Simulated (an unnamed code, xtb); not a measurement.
One start, two levels: C2H8AlN (intended: SMILES C[CH2][AlH][NH2]), torsions set: C1-C2-Al3-N4 = 180 deg, H5-C1-C2-Al3 = 60 deg, C2-Al3-N4-H11 = 180 deg.

```xyz
12

C     -0.2580     0.7372     1.7864
C      0.3098     0.8082     0.3759
Al    -0.0624    -0.8713    -0.6454
N      0.5441    -1.0442    -2.4485
H      0.2032    -0.1146     2.3291
H     -1.3576     0.5826     1.7524
H     -0.0338     1.6739     2.3401
H     -0.1472     1.6618    -0.1676
H      1.4090     0.9581     0.4234
H     -0.8680    -2.0635     0.0461
H      0.2425    -1.9880    -2.7787
H      0.0183    -0.3403    -3.0130
```
Charge 0, spin multiplicity 1.

With GFN2-xTB as run in xtb 6.7.1 the first stationary point (minimum) lies 9.32 kcal/mol below the start; the intended bonds are there; point group C1.

Task: What does PBE0/def2-TZVP, restricted in the unnamed code give from the same start?

Result: The same connectivity: the first stationary point (minimum) lies 11.7 kcal/mol below the start; the intended bonds are there; point group C1.
Bond lengths (Å): C1–C2 1.530, C1–H5 1.094, C1–H6 1.094, C1–H7 1.094, C2–Al3 1.961, C2–H8 1.097, C2–H9 1.099, Al3–N4 1.771, Al3–H10 1.590, N4–H11 1.007, N4–H12 1.007; angles (°): C2–C1–H5 111.7, C2–C1–H6 111.8, C2–C1–H7 112.2, H5–C1–H6 106.7, H5–C1–H7 107.2, H6–C1–H7 107.0, C1–C2–Al3 115.3, C1–C2–H8 110.3, C1–C2–H9 109.5, Al3–C2–H8 109.0, Al3–C2–H9 107.4, H8–C2–H9 104.8, C2–Al3–N4 120.3, C2–Al3–H10 123.4 (the first ones only). PBE0: Another start of this set ends 0.31 kcal/mol lower at this level (same bonds; that end against this one: another conformation, C–C–Al–N torsions 0° against 156°; Cs). Bonds are judged by distance (1.2 times the sum of covalent radii, 1.32 for bridging hydrogen, 1.5 where pieces are held stiffly; atoms across a flat four-ring of two O, N, S or halogen bridges, and doubly bridged s-block atoms, are not joined).
